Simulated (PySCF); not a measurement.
NICS in isomers of C4H7N2P.

NICS is the negative of the GIAO shielding at a point without a nucleus: at the ring centre (0) and 1 Å above and below it (1); zz is the component along the ring normal. Level: GIAO PBE0/pcSseg-1 (PySCF, non-relativistic, gas phase) on the GFN2-xTB geometries, one conformer each. Atom numbers follow the mapped SMILES.

Task: Order these rings by mean NICS(1)zz, lowest (most negative) first (ppm).
A. ring C2–P3–C4–N5–N6 in `[CH3:1][c:2]1[p:3][cH:4][n:5][n:6]1[CH3:7]`
B. ring C3–N4–N5–C6–P7 in `[CH3:1][CH2:2][c:3]1[nH:4][n:5][cH:6][p:7]1`
C. ring C2–N3–N4–C5–P7 in `[CH3:1][c:2]1[n:3][nH:4][c:5]([CH3:6])[p:7]1`

Result: B (-30.2), A (-29.1), C (-26.8).

| SMILES | ring | NICS(0) | NICS(1) | NICS(1)zz | HOMA | rms pucker (Å) | ring atoms with four or more neighbours |
| --- | --- | --- | --- | --- | --- | --- | --- |
| CCc1[nH]ncp1 | 5-membered ring with 2 N and P; formal bonds all aromatic | -13.0 | -12.5 | -30.2 | 0.85 | 0.00 | 0 |
| Cc1pcnn1C | 5-membered ring with 2 N and P; formal bonds all aromatic | -12.3 | -12.4 | -29.1 | 0.87 | 0.00 | 0 |
| Cc1n[nH]c(C)p1 | 5-membered ring with 2 N and P; formal bonds all aromatic | -11.7 | -11.4 | -26.8 | 0.80 | 0.00 | 0 |

NICS(0) gives the same order. The isotropic NICS(1) gives the same order. HOMA uses Krygowski's 1993 parameters. NICS(1) and NICS(1)zz are means over the two faces.

Time and hardware: 3 timed runs behind this (PBE0/pcSseg-1 NMR shielding; inputs of 14 atoms) took 16 to 67 s of wall time each, on one thread of Arm Neoverse V1 (where recorded). Some hosts were shared with other jobs.
